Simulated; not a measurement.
Consider the hydrogenolysis of a C–N bond: `NC1([SiH3])CO1` + H₂ → `[SiH3]C1CO1` + NH₃.

Computed with an electronic-structure code on PBE0-D4/def2-TZVP structures; ΔE is electronic, products minus reactants. CBS: MP2 limit from def2 TZ/QZ plus the TZ coupled-cluster correction, frozen cores. This one scheme is used for every species. Functionals use def2-TZVPP. HSE06 is defined as in plane-wave codes. Each species was taken in one conformer, which may not be the lowest.

(1) Is it downhill or uphill in electronic energy at CCSD(T)/CBS, and by how much? (Estimate.)

(2) What do these levels give: LDA (SPW92), revPBE-D4, B97M-V, r2SCAN0-D4, HSE06-D4, r2SCAN0, BHLYP, HF/def2-SVP, CCSD(T)/def2-SVP, HF/def2-TZVPP, CCSD/def2-TZVPP, SCS-MP2/def2-QZVPP? (Best estimate.)

Largest T1 diagnostic among the species: 0.012.

## Answers

(1) The program gave: Downhill: ΔE = -60.7 kJ/mol.

(2) The program gave: LDA (SPW92) -41.8, revPBE-D4 -45.4, B97M-V -63.0, r2SCAN0-D4 -58.4, HSE06-D4 -57.3, r2SCAN0 -60.2, BHLYP -69.9, HF/def2-SVP -69.2, CCSD(T)/def2-SVP -46.9, HF/def2-TZVPP -79.5, CCSD/def2-TZVPP -65.6, SCS-MP2/def2-QZVPP -61.7 kJ/mol.

Leaving LDA and LC-ωPBE aside and taking each functional with its dispersion term where it has one, the values spread over 17.5 kJ/mol, from B97M-V to revPBE-D4. LDA lies +15.2 kJ/mol from PBE without D4. From r2SCAN to r2SCAN0 (25 % exact exchange), in def2-TZVPP and without D4, ΔE moves by −4.9 kJ/mol. In def2-TZVPP, CCSD(T) changes the Hartree–Fock value by +19.3 kJ/mol (the triples alone add +5.4 kJ/mol) and MP2 changes it by +22.7 kJ/mol.

Wall-clock times of runs on species here (2 to 12 atoms): revPBE-D4/def2-TZVPP single point (4 runs), 0.1 to 2.4 s each on 2 to 4 threads; CCSD(T)/def2-SVP single point (4 runs), 0.1 to 3.3 s each on 2 to 4 threads; CCSD(T)/def2-QZVPP single point (2 runs), 0.15 to 10 s each on 2 threads; PBE0-D4/def2-TZVP vibrational analysis (4 runs), 0.15 s to 2.2 min each on 2 to 4 threads. They ran on AMD EPYC 7R13 or Intel Xeon 6975P-C (where recorded). Some hosts were shared, and the program was a development build.
